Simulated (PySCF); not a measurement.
## Vertical excitation energies

Species: cis-Sn(SMe2)2F4, C4H12F4S2Sn.
SMILES: `C[S](C)->[Sn]([F])([F])([F])([F])<-[S](C)C`

Level of theory: PySCF, TDDFT wB97X-D/def2-SVPD, vertical, gas phase, core orbitals frozen in the response, def2 core potentials past Kr. Isolated species at its PBE0-D3(BJ)/def2-SVP geometry, gas phase. Spin–orbit coupling is left out.

Problem. List the vertical singlet excitations with oscillator strengths and describe the spectrum.

Solution. 

```tsv
state	λ (nm)	E (eV)	f	main configurations (H = HOMO, L = LUMO)
S1	215.6	5.75	0.310	H→L (97%)
S2	200.8	6.17	0.096	H-1→L (96%)
S3	185.8	6.67	0.0000	H→L+1 (72%), H-1→L+5 (18%)
S4	180.3	6.88	0.0030	H-1→L+1 (52%), H→L+5 (36%)
S5	171.1	7.24	0.0000	H-4→L (93%)
S6	169.8	7.30	0.054	H-2→L (70%), H-6→L (25%)
S7	168.7	7.35	0.0031	H-5→L (88%)
S8	167.3	7.41	0.018	H-6→L (50%), H-7→L (25%), H-2→L (20%)
S9	166.8	7.43	0.0068	H-3→L (60%), H-9→L (17%), H-8→L (16%)
S10	162.7	7.62	0.019	H-7→L (56%), H-6→L (16%), H→L+2 (11%)
```

Triplets, Tamm–Dancoff:

```tsv
state	E (eV)	λ (nm)	main configurations (H = HOMO, L = LUMO)
T1	4.89	253.3	H→L (93%)
T2	5.23	237.2	H-1→L (90%)
T3	6.27	197.6	H→L+1 (62%), H-1→L+5 (22%)
T4	6.40	193.8	H-1→L+1 (47%), H→L+5 (36%)
```

The lowest singlet comes at 216 nm (555 kJ/mol) in the ultraviolet; it is strong; its leading configuration is HOMO→LUMO (97%). The lowest level is also the most intense of those listed (f = 0.310). Löwdin shares by element: HOMO sulfur 60%, tin 6%, carbon 4% or more (atoms not listed hold the other 30%); LUMO tin 28%, sulfur 26%, fluorine 10% or more (atoms not listed hold the other 36%). Weighted by f, the mean energy of these states is 6.16 eV. Orbital energies (eV): HOMO-3 -11.96, HOMO-2 -11.62, HOMO-1 -10.21, HOMO -9.77, LUMO -0.07, LUMO+1 1.52, LUMO+2 1.81. The listed states span 1.87 eV, and the widest gap between neighbours is 0.50 eV (S2 to S3). The window holds the lowest 10 singlets.

Time and hardware: the TDDFT wB97X-D/def2-SVPD run behind this (23 atoms in its input) needed 1.9 min (wall time) on 2 threads of Intel Xeon 6975P-C, with a peak memory of 2.7 GiB. The host was shared with other jobs, which can slow a run.
